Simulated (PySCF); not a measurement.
Ga2(mu-F)2(H)4 (F₂Ga₂H₄), SMILES [GaH2][F].[F][GaH2] (of the two monomers; the molecule is their bridged dimer), neutral, multiplicity 1.

The structure is a stationary point at B3LYP-D3(BJ)/def2-SVP. The isomer is the one that the SMILES or the coordinates give; other isomers of the formula were not compared.

Calculation: PBE/def2-TZVP (PySCF).

Symmetry labels are those of the subgroup D2h that the program uses (full group D2h).

Computed valence orbital energies around the gap with their symmetry:
| orbital | symmetry | energy (eV) |
|---|---|---|
| HOMO−7 | B3g | -10.97 |
| HOMO−6 | B3u | -10.44 |
| HOMO−5 | Ag | -9.75 |
| HOMO−4 | B1g | -9.63 |
| HOMO−3 | B2u | -9.49 |
| HOMO−2 | B1u | -8.89 |
| HOMO−1 | B2g | -7.77 |
| HOMO | B3u | -7.42 |
| LUMO | B2u | -1.63 |
| LUMO+1 | Ag | -0.63 |
| LUMO+2 | B3g | -0.49 |
| LUMO+3 | Ag | -0.07 |
